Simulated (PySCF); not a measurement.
Ionisation energy of Cm⁵⁶⁺ by level of theory

Cm⁵⁶⁺ [Kr] 4d4 [4d3/2^4, M_J = 0] → Cm⁵⁷⁺ [Kr] 4d3 [4d3/2^3, M_J = 3/2], as a difference of total energies. Computed with PySCF 2.14 in an even-tempered Gaussian basis (16 s from 9.2 bohr⁻², ratio 2.8; 14 p from 12 bohr⁻², ratio 2.8; 9 d from 12 bohr⁻², ratio 2.8; 3 f from 46 bohr⁻², ratio 3), with the two-component X2C-1e Hamiltonian. Correlated levels: [Ar] 3d10 frozen; the 90 highest virtual spinors dropped. "Screened" scales the spin-orbit matrix elements by Boettger's factors to mimic the two-electron term; Breit and QED terms are absent.

| method | ionisation energy (eV) |
| --- | --- |
| GHF (spin-free) | 3478.7 |
| GMP2 (spin-free) | 3478.6 |
| GHF (screened spin-orbit) | 3516.3 |
| GMP2 (screened spin-orbit) | 3516.7 |

Breit and QED terms and the two-electron picture change are absent.

The spin-free rows relax to the high-spin LS determinant and lack the spin-orbit shift.

The labels give the starting determinants; with spin-orbit coupling the two ends relaxed to ⟨J²⟩ = 0.00, ⟨L²⟩ = 2.67, ⟨S²⟩ = 2.67 and ⟨J²⟩ = 3.75, ⟨L²⟩ = 7.66, ⟨S²⟩ = 2.26.

For comparison: 3515 ± 5 eV (theoretical estimate listed by NIST; NIST Atomic Spectra Database, ionization energies).
